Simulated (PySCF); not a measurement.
Lewis adducts of Ga(H)3. Isolated molecules, 0 K electronic values unless said otherwise. One relaxed conformer stands for each flexible species; it need not be the lowest. Strings in code marks are SMILES.

The charge on the central atom (Mulliken) from two functionals at the same geometries (PBE0-D3(BJ)/def2-SVP), both in PySCF: PBE-D3(BJ)/def2-TZVP and PBE0-D3(BJ)/def2-TZVP. 

```csv
species,PBE0-D3(BJ)/def2-TZVP (e)
adduct with H2O ([Ga(H)3(H2O)]),0.17
adduct with CH3CN ([Ga(H)3(CH3CN)]),0.13
adduct with H2S ([Ga(H)3(H2S)]),0.10
adduct with S(CH3)2 ([Ga(H)3(S(CH3)2)]),0.07
```

Q: What does PBE-D3(BJ)/def2-TZVP give for each?

A: 
- adduct with H2O ([Ga(H)3(H2O)]): 0.11
- adduct with CH3CN ([Ga(H)3(CH3CN)]): 0.06
- adduct with H2S ([Ga(H)3(H2S)]): 0.05
- adduct with S(CH3)2 ([Ga(H)3(S(CH3)2)]): 0.04
Over these rows, drawn at random from the members with no instability flagged (it was tested for open shells, ions and some series alone), PBE minus PBE0-D3(BJ): mean -0.05 e, from -0.07 e to -0.04 e.
